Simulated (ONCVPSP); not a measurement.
**Ce (Z = 58): ONCV pseudisation with LDA (Perdew-Wang 92), scalar-relativistic reference atom.**

The input file (ONCVPSP 4.0.1):

```
# ATOM AND REFERENCE CONFIGURATION
# atsym  z   nc   nv     iexc    psfile
  Ce 58.00   10    4  -001012      upf
#
#   n    l    f
    1    0    2.00
    2    0    2.00
    2    1    6.00
    3    0    2.00
    3    1    6.00
    3    2   10.00
    4    0    2.00
    4    1    6.00
    4    2   10.00
    4    3    1.00
    5    0    2.00
    5    1    6.00
    5    2    1.00
    6    0    2.00
#
# PSEUDOPOTENTIAL AND OPTIMIZATION
# lmax
    3
#
#   l,   rc,      ep,       ncon, nbas, qcut
    0    2.50    0.00    5    9    5.30
    1    1.85    0.00    3    6    3.80
    2    3.95    0.00    5   10    4.30
    3    3.05    0.24    4    8    4.20
#
# LOCAL POTENTIAL
# lloc, lpopt,  rc(5),   dvloc0
    4    5    1.65    4.00
#
# VANDERBILT-KLEINMAN-BYLANDER PROJECTORs
# l, nproj, debl
    0    2    3.60
    1    3    3.10
    2    2    2.30
    3    1    1.20
#
# MODEL CORE CHARGE
# icmod, fcfact, rcfact
    1    0.40    0.00
#
# LOG DERIVATIVE ANALYSIS
# epsh1, epsh2, depsh
   -3.00    5.00    0.02
#
# OUTPUT GRID
# rlmax, drl
    6.00    0.01
#
# TEST CONFIGURATIONS
# ncnf
    4
# nvcnf
#   n    l    f
    4
    5    0    2.00
    5    1    6.00
    5    2    1.00
    6    0    1.00
#
    4
    5    0    2.00
    5    1    6.00
    5    2    1.00
    6    0    0.00
#
    4
    5    0    2.00
    5    1    6.00
    5    2    0.00
    6    0    0.00
#
    5
    5    0    2.00
    5    1    6.00
    5    2    0.00
    6    0    2.00
    6    1    1.00
#
```

Command:

```bash
oncvpsp.x < Ce.dat > Ce.out
```

Output (shortened: citation, most of the input echo, consistency checks and plot data are left out):

```
ONCVPSP  (Optimized Norm-Conservinng Vanderbilt PSeudopotential)
scalar-relativistic version 4.0.1

#   n    l    f        energy (Ha)
    1    0    2.00    -1.4784209E+03
    2    0    2.00    -2.3675652E+02
    2    1    6.00    -2.1214436E+02
    3    0    2.00    -5.0964368E+01
    3    1    6.00    -4.3136207E+01
    3    2   10.00    -3.1987033E+01
    4    0    2.00    -1.0297971E+01
    4    1    6.00    -7.7403921E+00
    4    2   10.00    -4.0585227E+00
    4    3    1.00    -2.0629461E-01
    5    0    2.00    -1.4967710E+00
    5    1    6.00    -8.5635994E-01
    5    2    1.00    -1.1686075E-01
    6    0    2.00    -1.4262584E-01

Reference configufation results
  iterations    27
  all-electron total energy (Ha)   -8.85388671D+03

Begin loop to  construct optimized pseudo wave functions
and semi-local pseudopoentials for all angular momenta

Calculating optimized projector #   1

 for l=   0

    Fraction of norm inside rc  0.959986
    Optimizing pswf for qcut=   5.30 a_B^-1,  ecut=  14.03 Ha
    Residual kinetic energy error=  6.39D-06 Ha

    Energy error per electron        Cutoff
         Ha          eV             Ha
         0.01000     0.27211        7.65
         0.00100     0.02721       10.18
         0.00010     0.00272       11.94
         0.00001     0.00027       14.30

Calculating optimized projector #   2

 for l=   0

    Fraction of norm inside rc  0.078889
    Optimizing pswf for qcut=   5.30 a_B^-1,  ecut=  14.03 Ha
    Residual kinetic energy error=  3.62D-06 Ha

    Energy error per electron        Cutoff
         Ha          eV             Ha
         0.01000     0.27211        5.70
         0.00100     0.02721        9.06
         0.00010     0.00272       11.35
         0.00001     0.00027       13.52

   Wellstate for l =  1  n =  7
     eigenvalue =   2.2436
     asymptotic potential =   2.7436
     half-point radius =  3.5019

   Wellstate for l =  1  n =  8
     eigenvalue =   5.3436
     asymptotic potential =   5.8436
     half-point radius =  3.2418

Calculating optimized projector #   1

 for l=   1

    Fraction of norm inside rc  0.609493
    Optimizing pswf for qcut=   3.81 a_B^-1,  ecut=   7.25 Ha
    Residual kinetic energy error=  3.94D-03 Ha

    Energy error per electron        Cutoff
         Ha          eV             Ha
         0.01000     0.27211        4.03
         0.00100     0.02721       25.52
         0.00010     0.00272       44.93
         0.00001     0.00027       88.29

Calculating optimized projector #   2

 for l=   1

    Fraction of norm inside rc  0.096206
    Optimizing pswf for qcut=   3.81 a_B^-1,  ecut=   7.25 Ha
    Residual kinetic energy error=  1.57D-02 Ha

    Energy error per electron        Cutoff
         Ha          eV             Ha
         0.01000     0.27211        8.56
         0.00100     0.02721       21.64
         0.00010     0.00272       40.43
         0.00001     0.00027       49.24

Calculating optimized projector #   3

 for l=   1

    Fraction of norm inside rc  0.104131
    Optimizing pswf for qcut=   3.81 a_B^-1,  ecut=   7.25 Ha
    Residual kinetic energy error=  1.06D-01 Ha

    Energy error per electron        Cutoff
         Ha          eV             Ha
         0.01000     0.27211       13.78
         0.00100     0.02721       26.61
         0.00010     0.00272       59.57
         0.00001     0.00027       90.52

   Wellstate for l =  2  n =  9
     eigenvalue =   2.1831
     asymptotic potential =   2.6831
     half-point radius =  6.9718

Calculating optimized projector #   1

 for l=   2

    Fraction of norm inside rc  0.812758
    Optimizing pswf for qcut=   4.30 a_B^-1,  ecut=   9.25 Ha
    Residual kinetic energy error=  4.78D-08 Ha

    Energy error per electron        Cutoff
         Ha          eV             Ha
         0.01000     0.27211        4.00
         0.00100     0.02721        5.42
         0.00010     0.00272        6.57
         0.00001     0.00027        7.55

Calculating optimized projector #   2

 for l=   2

    Fraction of norm inside rc  0.208848
    Optimizing pswf for qcut=   4.30 a_B^-1,  ecut=   9.25 Ha
    Residual kinetic energy error=  5.68D-06 Ha

    Energy error per electron        Cutoff
         Ha          eV             Ha
         0.01000     0.27211        6.03
         0.00100     0.02721        7.25
         0.00010     0.00272        8.47
         0.00001     0.00027        9.60

   Wellstate for l =  3  n =  5
     eigenvalue =   0.2400
     asymptotic potential =   0.7400
     half-point radius =  8.1705

Calculating optimized projector #   1

 for l=   3

    Fraction of norm inside rc  0.071767
    Optimizing pswf for qcut=   4.20 a_B^-1,  ecut=   8.81 Ha
    Residual kinetic energy error=  1.51D-04 Ha

    Energy error per electron        Cutoff
         Ha          eV             Ha
         0.01000     0.27211        4.40
         0.00100     0.02721        7.09
         0.00010     0.00272       10.28
         0.00001     0.00027       27.81

Construct Vanderbilt / Kleinmman-Bylander projectors

B matrix Hermiticity error, ll=   0
   1   2    9.5281E-05

  Orthonormal projector coefficients  4.4393E+00  4.6845E-01

B matrix Hermiticity error, ll=   1
   1   2   -3.3037E-04
   1   3    5.2885E-04
   2   3    2.2869E-04

  Orthonormal projector coefficients  7.5119E+00  3.7076E+00  1.2137E+00

B matrix Hermiticity error, ll=   2
   1   2   -7.7202E-05

  Orthonormal projector coefficients -1.6820E+00  7.3265E-01

Model core correction analysis
  based on d2Exc/dn_idn_j

d2excae - all-electron derivatives

   -2.342846D-02   -2.085045D-02   -9.111918D-03   -1.993287D-03
   -2.085048D-02   -2.080439D-02   -1.204971D-02   -3.147156D-03
   -9.111907D-03   -1.204956D-02   -1.439420D-02   -8.482638D-03
   -1.993251D-03   -3.146919D-03   -8.481980D-03   -8.921341D-03

d2excps - pseudofunction derivatives with no core correction

   -3.443008D-02   -2.785768D-02   -1.062738D-02   -3.036248D-03
   -2.785849D-02   -2.560386D-02   -1.338135D-02   -3.789213D-03
   -1.062759D-02   -1.338127D-02   -1.529702D-02   -8.747433D-03
   -3.036423D-03   -3.789016D-03   -8.746795D-03   -9.100257D-03

rms 2nd derivative error    3.987577E-03

Polynomial model core charge

d2excps - pseudofunction derivatives with core correction

   -2.247621D-02   -2.038061D-02   -9.205385D-03   -1.948810D-03
   -2.038057D-02   -2.064029D-02   -1.225727D-02   -3.126159D-03
   -9.205337D-03   -1.225709D-02   -1.483490D-02   -8.557284D-03
   -1.948765D-03   -3.125920D-03   -8.556651D-03   -8.913502D-03

rms 2nd derivative error    3.249182E-04

Pseudoatom total energy  -32.888639

Diagnostic tests using Vanderbilt-Kleinman-Bylander pseudopotentials
  1 or more projectors used as specified by nproj input data

   l    rcore       rmatch      e in        delta e   norm test  slope test

   0   2.5066602   2.5827678  -1.4967710   0.0000010   1.0001008   1.0000947
   0   2.5066602   2.5827678  -0.1426258   0.0000011   1.0000215   1.0000168

   1   1.8586449   1.9150774  -0.8563599   0.0000817   1.0001028   1.0002986
   1   1.8586449   1.9150774   2.2436401   0.0000022   1.0003323   1.0003323
   1   1.8586449   1.9150774   5.3436401   0.0004500   1.0003527   1.0003527

   2   3.9731959   4.0938307  -0.1168608  -0.0000004   1.0000170   1.0000175
   2   3.9731959   4.0938307   2.1831393   0.0000190   0.9998473   0.9998473

   3   3.0537173   3.1464348   0.2400000   0.0000030   1.0000020   1.0000020

 Testing for bound ghosts
   n   l    E NL Schr. Eq   E Basis Diag.   E Cutoff

   1   0       -1.496770       -1.496768     55.89
   2   0       -0.142625       -0.126673     55.89

   2   1       -0.856278       -0.856063     64.27

   3   2       -0.116861       -0.116806     35.14

 Testing for highly-localized positive-energy ghosts
       l    <radius>/rc     E Basis Diag.   E Cutoff

       0        0.917442        5.024197     55.89  WARNING - GHOST(+)

Test configuration 0

   n   l     f        eae           eps        diff
   1   0  2.0000-1478.42092965
   2   0  2.0000 -236.75651738
   2   1  6.0000 -212.14435641
   3   0  2.0000  -50.96436768
   3   1  6.0000  -43.13620686
   3   2 10.0000  -31.98703324
   4   0  2.0000  -10.29797145
   4   1  6.0000   -7.74039210
   4   2 10.0000   -4.05852269
   4   3  1.0000   -0.20629461
   5   0  2.0000   -1.49677099   -1.49677000    9.91D-07
   5   1  6.0000   -0.85635994   -0.85627822    8.17D-05
   5   2  1.0000   -0.11686075   -0.11686111   -3.63D-07
   6   0  2.0000   -0.14262584   -0.14262479    1.05D-06

    Total energies and differences
      AE_ref= -8.85388671D+03  AE_tst= -8.85388671D+03  dif=  0.00D+00
      PS_ref= -3.28886393D+01  PS_tst= -3.28886393D+01  dif= -1.42D-14
      PSP excitation error=  1.42D-14

Test configuration 1

   n   l     f        eae           eps        diff
   1   0  2.0000-1478.64279825
   2   0  2.0000 -236.97752618
   2   1  6.0000 -212.36541211
   3   0  2.0000  -51.18521955
   3   1  6.0000  -43.35706113
   3   2 10.0000  -32.20786842
   4   0  2.0000  -10.51867157
   4   1  6.0000   -7.96107063
   4   2 10.0000   -4.27912661
   4   3  1.0000   -0.42611585
   5   0  2.0000   -1.71645617   -1.71756494   -1.11D-03
   5   1  6.0000   -1.07510481   -1.07576216   -6.57D-04
   5   2  1.0000   -0.32152603   -0.32171690   -1.91D-04
   6   0  1.0000   -0.32146457   -0.32162730   -1.63D-04

    Total energies and differences
      AE_ref= -8.85388671D+03  AE_tst= -8.85365647D+03  dif=  2.30D-01
      PS_ref= -3.28886393D+01  PS_tst= -3.26582938D+01  dif=  2.30D-01
      PSP excitation error= -1.04D-04

Test configuration 2

   n   l     f        eae           eps        diff
   1   0  2.0000-1478.90121945
   2   0  2.0000 -237.23467297
   2   1  6.0000 -212.62262673
   3   0  2.0000  -51.44197493
   3   1  6.0000  -43.61382067
   3   2 10.0000  -32.46462571
   4   0  2.0000  -10.77499307
   4   1  6.0000   -8.21733889
   4   2 10.0000   -4.53524333
   4   3  1.0000   -0.68057894
   5   0  2.0000   -1.97023903   -1.97328480   -3.05D-03
   5   1  6.0000   -1.32661440   -1.32862414   -2.01D-03
   5   2  1.0000   -0.55224299   -0.55290115   -6.58D-04

    Total energies and differences
      AE_ref= -8.85388671D+03  AE_tst= -8.85323969D+03  dif=  6.47D-01
      PS_ref= -3.28886393D+01  PS_tst= -3.22410628D+01  dif=  6.48D-01
      PSP excitation error= -5.62D-04

Test configuration 3

   n   l     f        eae           eps        diff
   1   0  2.0000-1479.29555033
   2   0  2.0000 -237.63236446
   2   1  6.0000 -213.02016263
   3   0  2.0000  -51.83651072
   3   1  6.0000  -44.00837824
   3   2 10.0000  -32.85984469
   4   0  2.0000  -11.16667117
   4   1  6.0000   -8.60882629
   4   2 10.0000   -4.92643554
   4   3  1.0000   -1.06519900
   5   0  2.0000   -2.34853490   -2.35154226   -3.01D-03
   5   1  6.0000   -1.69402310   -1.69636439   -2.34D-03

    Total energies and differences
      AE_ref= -8.85388671D+03  AE_tst= -8.85252917D+03  dif=  1.36D+00
      PS_ref= -3.28886393D+01  PS_tst= -3.15298271D+01  dif=  1.36D+00
      PSP excitation error= -1.28D-03

Test configuration 4

   n   l     f        eae           eps        diff
   1   0  2.0000-1478.53478753
   2   0  2.0000 -236.87403198
   2   1  6.0000 -212.26163592
   3   0  2.0000  -51.08033447
   3   1  6.0000  -43.25217577
   3   2 10.0000  -32.10343957
   4   0  2.0000  -10.41308273
   4   1  6.0000   -7.85550949
   4   2 10.0000   -4.17375626
   4   3  1.0000   -0.31856530
   5   0  2.0000   -1.60733685   -1.60650746    8.29D-04
   5   1  6.0000   -0.96094640   -0.96064205    3.04D-04
   6   0  2.0000   -0.18733275   -0.18736333   -3.06D-05
   6   1  1.0000   -0.08170995   -0.08174551   -3.56D-05

    Total energies and differences
      AE_ref= -8.85388671D+03  AE_tst= -8.85379948D+03  dif=  8.72D-02
      PS_ref= -3.28886393D+01  PS_tst= -3.28014974D+01  dif=  8.71D-02
      PSP excitation error=  8.07D-05
```

The run took about 5.2 s on one core of a shared server CPU.
